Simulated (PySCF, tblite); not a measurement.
C₆H₁₄OSi.
Cartesian coordinates in Å at the GFN2-xTB level; atoms count from 1:
```xyz
22
C6H14OSi angstrom
C      3.1197   -0.4578   -0.1713
C      1.6571   -0.3727   -0.5878
C      0.8254    0.4125    0.4254
C     -0.6427    0.4939    0.0052
Si    -1.6161    1.6679    1.1746
C     -1.3179   -0.8376    0.0988
C     -2.3443   -1.1103   -0.9761
O     -1.0894   -1.6291    0.9842
H      3.2087   -0.9539    0.7923
H      3.5519    0.5374   -0.0872
H      3.6936   -1.0223   -0.9026
H      1.2480   -1.3814   -0.6784
H      1.5845    0.1073   -1.5678
H      1.2419    1.4175    0.5306
H      0.8848   -0.0836    1.3956
H     -0.7133    0.8710   -1.0187
H     -0.9821    2.9845    1.0823
H     -1.5624    1.1557    2.5388
H     -3.0023    1.7512    0.7066
H     -2.9870   -0.2445   -1.1149
H     -2.9405   -1.9811   -0.7153
H     -1.8283   -1.3053   -1.9151
```

Theory: PBE0/pcSseg-1 in PySCF (dipole) on a GFN2-xTB geometry, gas phase.

Masses are those of the commonest isotopes; rigid-rotor values at the optimised geometry. The values belong to one conformer with, in the numbering `[CH3:1][CH2:2][CH2:3][C@H:4]([SiH3:5])[C:6]([CH3:7])=[O:8]`, C1–C2–C3–C4 180°, C2–C3–C4–Si5 -173°, C3–C4–C6–C7 -144°.

(1) What are A, B and C (GHz)?

(2) Classify the top.

(3) What does the inertial defect say?

(4) Predict some low-J microwave lines.

(5) Estimate the classical rotational partition function at 50 K, 100 K and 500 K.

Results:

(1) Ia = 249.80, Ib = 471.50, Ic = 612.81 u·Å²; 505379 MHz·u·Å²/I gives 2023, 1072 and 824.7 MHz, that is A = 2.0231, B = 1.0718, C = 0.8247 GHz.

(2) An asymmetric top; Ray's κ = -0.588.

(3) Not planar: Δ = Ic − Ia − Ib = -108.50 u·Å². For a rigid frame Δ = −2 Σ m c², so Σ m c² = 54.25 u·Å² lies off the ab plane: 14.98 from hydrogen and 39.27 from heavier atoms. The atom farthest from that plane is 1.56 Å away.

(4) The dipole components are |μa| = 0.05 D, |μb| = 0.78 D, |μc| = 2.55 D. Intensities carry the squares of the components, which stand as 0.00 : 0.09 : 1.00 (a : b : c). Some lines, for components of 0.1 D or more:

| type | branch | J(Ka,Kc) | MHz | lower level (cm⁻¹) |
| --- | --- | --- | --- | --- |
| c | Q | 2(1,2) ← 2(0,2) | 746 | 0.188 |
| c | Q | 5(2,4) ← 5(1,4) | 1607 | 1.035 |
| c | Q | 4(2,3) ← 4(1,3) | 2084 | 0.705 |
| b | R | 5(2,3) ← 4(3,2) | 5070 | 0.959 |
| c | Q | 5(4,2) ← 5(3,2) | 7328 | 1.282 |
| c | R | 3(1,2) ← 2(0,2) | 7519 | 0.188 |
| b | R | 5(0,5) ← 4(1,4) | 8552 | 0.624 |
| c | Q | 5(5,1) ← 5(4,1) | 9583 | 1.527 |
| c | R | 3(3,1) ← 2(2,1) | 11088 | 0.333 |
| b | R | 4(3,2) ← 3(2,1) | 12854 | 0.530 |
| b | R | 4(3,1) ← 3(2,2) | 13089 | 0.523 |
| b | R | 5(3,3) ← 4(2,2) | 14523 | 0.794 |
| b | R | 5(2,3) ← 4(1,4) | 15098 | 0.624 |
| c | R | 4(4,0) ← 3(3,0) | 15114 | 0.703 |

(5) Point group C1, symmetry number σ = 1; q = (√π/σ)·√((kT/h)³/(ABC)), k/h = 20836.6 MHz/K: 44600 at 50 K, 126000 at 100 K, 1410000 at 500 K.

Its GFN2-xTB frequencies are all real (lowest 57 cm⁻¹). Constants of a rigid frame at the computed geometry: no zero-point averaging, no centrifugal distortion. A rigid rotor knows nothing of internal rotation, which can split or shift real lines.

Wall time with 22 atoms in the input: PBE0/pcSseg-1 NMR shielding in PySCF, 96 s, on one thread of Arm Neoverse N1. The hosts were shared, so the times are rough.
